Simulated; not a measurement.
Species: the californium ion Cf2+. Configuration: [Rn] 5f7 6d2 7s1 (not the ground configuration).

Calculated with a radial shooting solver on a logarithmic mesh with Libxc functionals: Dirac Kohn-Sham, LDA (Slater exchange, Perdew-Wang correlation), spin-unpolarised, spherical densities, point nucleus; open shells fill j = l - 1/2 first.

Energy parts (eV):
total: -900465.21
kinetic: 1149920.07
electron-nucleus: -2365989.70
Hartree: 329810.73
exchange-correlation: -14206.30

Orbitals (lengths in bohr, moments of r in powers of bohr; r(90%) holds 90 % of the orbital's charge):
orbital  occ.  eigenvalue (eV)   <1/r>      <r^2>  r(90%)       <r^4>
1s1/2       2        -135386.4   138.9  0.0002173  0.0231   1.383e-07
2s1/2       2        -25936.04   35.60   0.003168  0.0813  0.00001815
2p1/2       2        -25053.57   35.43   0.002152  0.0700  0.00001019
2p3/2       4        -19785.95   24.52   0.003311  0.0848  0.00002159
3s1/2       2        -6699.837   12.83    0.02057   0.198   0.0006454
3p1/2       2        -6300.092   12.70    0.01837   0.190   0.0005413
3p3/2       4        -5066.246   9.804    0.02442   0.217   0.0009336
3d3/2       4        -4451.769   9.711    0.01816   0.194   0.0005806
3d5/2       6        -4211.316   9.169    0.01975   0.201   0.0006755
4s1/2       2        -1790.726   5.501    0.09418   0.413     0.01270
4p1/2       2        -1607.796   5.381    0.09321   0.415     0.01273
4p3/2       4        -1275.609   4.383     0.1194   0.468     0.02072
4d3/2       4        -990.3419   4.212     0.1168   0.471     0.02091
4d5/2       6        -930.8164   4.021     0.1248   0.486     0.02379
4f5/2       6        -554.7077   3.778     0.1142   0.482     0.02274
4f7/2       8        -538.3852   3.707     0.1179   0.489     0.02418
5s1/2       2        -432.9843   2.492     0.3874   0.830      0.2097
5p1/2       2        -358.5054   2.377     0.4146   0.863      0.2440
5p3/2       4        -273.1885   1.998     0.5306   0.977      0.4002
5d3/2       4        -164.9037   1.784     0.6430    1.09      0.6171
5d5/2       6        -152.1178   1.709     0.6898    1.13      0.7114
5f5/2       6         -33.5287   1.243      1.336    1.65       3.395
5f7/2       1         -31.6185   1.213      1.406    1.70       3.791
6s1/2       2         -82.9250   1.069      1.787    1.79       4.541
6p1/2       2         -59.8380  0.9597      2.175    1.99       6.917
6p3/2       4         -44.7133  0.7995      2.955    2.33       12.88
6d3/2       2         -19.2239  0.5668      5.780    3.36       53.90
6d5/2       0         -18.0392  0.5384      6.340    3.52       64.71
7s1/2       1         -18.9182  0.4199      10.15    4.29       146.4

The highest occupied level is 7s1/2 at -18.918 eV. Summed over all electrons, <r^2> = 65.40 bohr^2, which gives a Langevin (diamagnetic) susceptibility term of -51.8 x 10^-6 cm^3/mol.

Cost: the run behind this needed 0.23 s (wall time) on one thread of Arm Neoverse V2. The host was shared, so the time is rough.
